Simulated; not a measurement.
Cr II, configuration [Ar] 3d5.

Calculated with a radial shooting solver on a logarithmic mesh with Libxc functionals: scalar-relativistic Kohn-Sham, BLYP, spin-polarised, spherical densities, point nucleus; open shells are filled with parallel spins first.

Energy parts (eV):
total: -28591.914
kinetic: 28883.769
electron-nucleus: -68081.618
Hartree: 11939.290
exchange-correlation: -1333.355

Orbitals (lengths in bohr, moments of r in powers of bohr; <r^-3> diverges for s and p1/2; r(90%) holds 90 % of the orbital's charge):
1s down: occ. 1; eigenvalue (eV) -5889.026; r(90%) 0.113; <r^4> 0.00007587
1s up: occ. 1; eigenvalue (eV) -5889.010; r(90%) 0.113; <r^4> 0.00007588
2s up: occ. 1; eigenvalue (eV) -673.5063; r(90%) 0.455; <r^4> 0.01816
2s down: occ. 1; eigenvalue (eV) -671.9217; r(90%) 0.455; <r^4> 0.01801
2p up: occ. 3; eigenvalue (eV) -567.1242; r(90%) 0.427; <r^4> 0.01422; <r^-3> 361.8
2p down: occ. 3; eigenvalue (eV) -565.9081; r(90%) 0.426; <r^4> 0.01407; <r^-3> 362.9
3s up: occ. 1; eigenvalue (eV) -81.7960; r(90%) 1.36; <r^4> 1.454
3s down: occ. 1; eigenvalue (eV) -77.4406; r(90%) 1.36; <r^4> 1.489
3p up: occ. 3; eigenvalue (eV) -53.3423; r(90%) 1.50; <r^4> 2.183; <r^-3> 42.96
3p down: occ. 3; eigenvalue (eV) -49.1011; r(90%) 1.51; <r^4> 2.296; <r^-3> 42.30
3d up: occ. 5; eigenvalue (eV) -10.7332; r(90%) 2.47; <r^4> 18.83; <r^-3> 2.987
4s up: occ. 0; eigenvalue (eV) -10.3435; r(90%) 4.46; <r^4> 168.7
4p up: occ. 0; eigenvalue (eV) -6.1721; r(90%) 5.80; <r^4> 477.0; <r^-3> 2.452

The highest occupied level is 3d up at -10.733 eV. Summed over all electrons, <r^2> = 22.23 bohr^2, which gives a Langevin (diamagnetic) susceptibility term of -17.6 x 10^-6 cm^3/mol. The density falls to 0.001 e/bohr^3 at r = 3.56 bohr. For comparison, the ionisation energy in NIST's Atomic Spectra Database is 16.486 eV (measured). In exact Kohn-Sham theory the highest level is minus the ionisation energy, but local and semilocal functionals leave it too shallow, through self-interaction and a potential that decays too fast; potentials with the right tail come closer. Spin moment in Bohr magnetons: 5.

Timing: the calculation behind this took 0.26 s (wall time) on one thread (processor not recorded).
